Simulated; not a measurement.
Task: Name a neutral molecule of B, C, F, N and H with HOMO energy (PBE/def2-TZVPP) between -6.60 and -6.30 eV and size of the dipole moment (ωB97M-V/def2-TZVPP) between 3.00 and 3.30 D (PBE0-D4/def2-TZVP geometry).

Result: `C=CB(N)CF` (-6.43 eV, 3.12 D); `FB1N=CN1` (-6.35 eV, 3.28 D). Other molecules can fit too; these were computed, each in one conformer that needn't be the lowest.

Wall-clock time of a run on species here: PBE0-D4/def2-TZVP vibrational analysis, 85 s. It ran on 2 threads of Arm Neoverse V2. Shared host; development build.
